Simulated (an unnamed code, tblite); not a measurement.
Cost and result up the ladder for ZrCp*Br3 (C10H15Br3Zr) (29 atoms). The state is a singlet with charge 0. Geometry: PBE-D4/def2-SVP.

```tsv
atom	x (Å)	y (Å)	z (Å)
Zr1	-1.362	-0.172	1.273
C2	-1.052	2.002	-1.573
C3	-0.402	0.911	-0.777
C4	0.550	1.097	0.284
C5	0.976	2.418	0.856
C6	1.068	-0.193	0.649
C7	2.185	-0.460	1.614
C8	0.423	-1.179	-0.174
C9	0.754	-2.642	-0.203
C10	-0.492	-0.497	-1.048
C11	-1.340	-1.130	-2.113
H12	-0.399	2.282	-2.429
H13	-1.223	2.913	-0.970
H14	-2.030	1.691	-1.986
H15	1.354	2.313	1.890
H16	0.141	3.146	0.876
H17	1.788	2.866	0.243
H18	2.077	-1.442	2.114
H19	3.158	-0.467	1.077
H20	2.241	0.311	2.405
H21	1.035	-3.024	0.797
H22	1.616	-2.824	-0.881
H23	-0.095	-3.251	-0.565
H24	-1.585	-2.181	-1.871
H25	-0.809	-1.123	-3.090
H26	-2.295	-0.587	-2.256
Br27	-0.576	0.254	3.641
Br28	-2.428	-2.469	1.291
Br29	-3.281	1.439	0.922
```

The unnamed code on 2 threads of AMD EPYC 7R13 on a shared host and a share (18 GiB) of an NVIDIA H100 80GB HBM3; xTB runs through tblite. Times are rough, summed over both states, and most runs start from the orbitals of an earlier one. PBE-QIDH/def2-TZVP serves as the yardstick here, not as an exact answer. The other state is a doublet.

In the def2 sets Zr takes a core potential; there is no spin–orbit coupling. The xTB rows come from tblite. Correlated methods freeze 37 core orbitals; core or outer-core shells of Zr, Br are correlated, in sets that lack core-valence functions. Single mean-field runs in def2-TZVP are fitted with def2-universal-jkfit.

Run but left out: PBE-D4/def2-TZVP (charge +1 doublet: an occupied level 0.03 eV above an empty one).

Correlated methods converge slowly with the basis.

Raw xTB energies of ions are shifted by several eV.

```csv
level,functions,wall time,vertical IE (eV),difference from PBE-QIDH/def2-TZVP (eV),remarks
GFN2-xTB,91,–,12.49,3.73,–
GFN1-xTB,106,–,12.91,4.15,–
PBE0-D4/def2-TZVP,584,42 s,8.46,-0.30,–
PBE-QIDH/def2-TZVP,584,46 s,8.76,0.00,test for broken spin undecided (singlet)
```
